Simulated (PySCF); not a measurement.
# Which proton of allyltrimethylsilane is most acidic?

System: allyltrimethylsilane, `C=CC[Si](C)(C)C` (C6H14Si). Optimised structure (Å), atoms numbered from 1:
```
C     2.4815   -0.1799   -1.7524
C     1.9875    0.3945   -0.6496
C     1.2744   -0.3010    0.4579
Si   -0.6101   -0.0295    0.4039
C    -1.3745   -0.8577    1.9122
C    -0.9732    1.8178    0.4344
C    -1.2921   -0.7947   -1.1715
H     2.4269   -1.2625   -1.9080
H     2.9609    0.4115   -2.5364
H     2.0762    1.4848   -0.5539
H     1.4586   -1.3885    0.4255
H     1.6298    0.0603    1.4391
H    -0.9675   -0.4417    2.8473
H    -2.4671   -0.7176    1.9298
H    -1.1763   -1.9414    1.9111
H    -0.5432    2.2935    1.3303
H    -2.0589    2.0041    0.4452
H    -0.5564    2.3229   -0.4509
H    -2.3808   -0.6447   -1.2463
H    -1.0978   -1.8785   -1.2048
H    -0.8229   -0.3420   -2.0589
```

Computed at ωB97X-D3(BJ)/ma-def2-TZVP // PBE0-D3(BJ)/ma-def2-SVP with PySCF (density fitting, grid level 2). The prefix ma- adds one diffuse s and one diffuse p function on all atoms but H. Thermal corrections: GFN2-xTB frequencies, unscaled, ideal gas at 298.15 K and 1 bar, quasi-RRHO entropy. These were taken at the GFN2-xTB minima.

```tsv
site	product	ΔH(acid) / kJ/mol	ΔG(acid) / kJ/mol	gas share	above best in THF / kJ/mol
C3 (allylic carbon)	C=C[CH-][Si](C)(C)C	1590	1559	> 99.9 %	0.0
C5 (methyl carbon)	C=CC[Si]([CH2-])(C)C	1656	1626	< 0.1 %	59.0
C2 (alkene carbon)	C=[C-]C[Si](C)(C)C	1694	1663	< 0.1 %	80.5
C1 (alkene carbon)	[CH-]=CC[Si](C)(C)C	1698	1665	< 0.1 %	74.1
```

ΔH and ΔG refer to AH → A⁻ + H⁺ in the gas phase. Shares are Boltzmann weights among the listed products; an error of 10 kJ/mol changes a ratio about 56-fold. Sites whose products fell apart, merged with another or lost in a GFN2-xTB screen aren't listed. Values in solvent are IEF-PCM free energies relative to the most favourable product.

Among these, C3 (allylic carbon) wins by 67 kJ/mol in gas-phase free energy over C5.

In THF the product from C3 is solvated 175 kJ/mol more strongly than the parent (electrostatics only).

Vertical detachment energies of the anions: `C=C[CH-][Si](C)(C)C` 1.13 eV, `C=CC[Si]([CH2-])(C)C` 1.27 eV, `C=[C-]C[Si](C)(C)C` 1.37 eV.

Measured values (NIST Chemistry WebBook, evaluated or the median of agreeing entries): deprotonation enthalpy (ΔH) 1592 kJ/mol (computed 1590, difference -2); gas-phase acidity (ΔG) 1565 kJ/mol (computed 1559, difference -6). These are compared with the most favourable site that keeps the skeleton.

Caveats: thermal terms of `C=[C-]C[Si](C)(C)C` come from a GFN2-xTB structure of other bonding; the order of C2 and C1 is undecided: the gaps lie inside the method's error (some 10 kJ/mol, one structure a species); one E/Z form of each vinyl-type anion was tried, and another may lie lower.

The PySCF run behind this (21 atoms in its input) took 19 min of wall time on one thread of Arm Neoverse V2, with a peak memory of 1.8 GiB. The host was shared, so the time is rough.
